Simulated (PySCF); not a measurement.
## Correlation energy of Rn²⁺ (radon, charge +2)

[Xe] 4f14 5d10 6s2 6p4, high-spin 3P determinant. All numbers are calculated (PySCF 2.14, scalar relativity by spin-free X2C-1e, in x2c-TZVPPall). Frozen: [Kr] 4d10 4f14; 24 electrons correlated.

| level | correlation energy (mhartree) |
| --- | --- |
| CCSD | -541.01 |
| (T) | -8.50 |
| CCSD(T) | -549.51 |

Diagnostics: T1 = 0.0042, D1 = 0.0227, largest double amplitude 0.037.

**Question.** Is a single reference adequate?

**Answer.** Yes, within this model without spin-orbit coupling: T1 lies below 0.03 and no double amplitude reaches 0.07.

This basis was not built for core-valence correlation, so the inner-shell part is incomplete.

Spin-orbit coupling is strong in this species, so the high-spin LS determinant is a model state.
